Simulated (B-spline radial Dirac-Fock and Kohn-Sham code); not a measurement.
## Magnetic form factor of the 4f shell of Pu⁴⁰⁺

System: the Pu⁴⁰⁺ ion, [Kr] 4d10 4f8.

Input file task.json (cfg lists n, l and occupation; rrms is the nuclear radius in fm):

```json
{"items": [{
  "Z": 94,
  "q": 40,
  "cfg": [[1, 0, 2], [2, 0, 2], [2, 1, 6], [3, 0, 2], [3, 1, 6], [3, 2, 10], [4, 0, 2], [4, 1, 6], [4, 2, 10], [4, 3, 8]],
  "A": 244,
  "rrms": 5.8948,
  "do": ["scatter"],
  "s": [0.0, 0.05, 0.06, 0.08, 0.09, 0.12, 0.14, 0.17, 0.21, 0.26, 0.32, 0.4, 0.49, 0.6, 0.74, 0.91, 1.12, 1.37, 1.68, 2.07, 2.54, 3.12, 3.84],
  "pz": [0, 0.1, 0.15, 0.21, 0.31, 0.45, 0.66, 0.96, 1.4, 2.1, 3.0, 4.4, 6.4, 9.3, 14.0, 20.0, 29.0, 42.0, 61.0, 90.0, 130.0],
  "hv_scatter": [1000, 2000, 5000, 20000, 30000, 50000, 200000, 500000]
}]}
```

Run with: `python xray_run.py task.json out`

These are calculated numbers from a radial atomic solver; the model is relativistic Hartree-Fock (Dirac-Fock) wave functions, averaged over the configuration. ⟨j_K⟩ is the integral of the 4f radial density with the spherical Bessel function j_K(4πsr), s = sin θ/λ.

Hund's rules give S = 3, L = 3, J = 6 for 4f8, so g = 1.500, and the dipole approximation is F = ⟨j0⟩ + C₂⟨j2⟩ with C₂ = (2 − g)/g = 0.333.

```
s (Å⁻¹)    ⟨j0⟩    ⟨j2⟩    ⟨j4⟩    ⟨j6⟩  F (dipole)
      0  1.0000  0.0000  0.0000  0.0000      1.0000
   0.05  0.9980  0.0008  0.0000  0.0000      0.9983
   0.06  0.9972  0.0011  0.0000  0.0000      0.9975
   0.08  0.9950  0.0020  0.0000  0.0000      0.9956
   0.09  0.9936  0.0025  0.0000  0.0000      0.9945
   0.12  0.9887  0.0045  0.0000  0.0000      0.9902
   0.14  0.9846  0.0061  0.0000  0.0000      0.9867
   0.17  0.9774  0.0090  0.0000  0.0000      0.9804
   0.21  0.9658  0.0136  0.0001  0.0000      0.9703
   0.26  0.9480  0.0206  0.0002  0.0000      0.9548
   0.32  0.9222  0.0306  0.0004  0.0000      0.9324
    0.4  0.8811  0.0463  0.0009  0.0000      0.8965
   0.49  0.8267  0.0666  0.0020  0.0000      0.8489
    0.6  0.7513  0.0937  0.0041  0.0001      0.7826
   0.74  0.6462  0.1291  0.0087  0.0004      0.6892
   0.91  0.5141  0.1689  0.0174  0.0011      0.5704
   1.12  0.3593  0.2064  0.0327  0.0032      0.4281
   1.37  0.2050  0.2283  0.0554  0.0081      0.2811
```

Radial moments of the shell: ⟨r²⟩ = 0.1071, ⟨r⁴⟩ = 0.01851, ⟨r⁶⟩ = 0.004726 in powers of bohr.
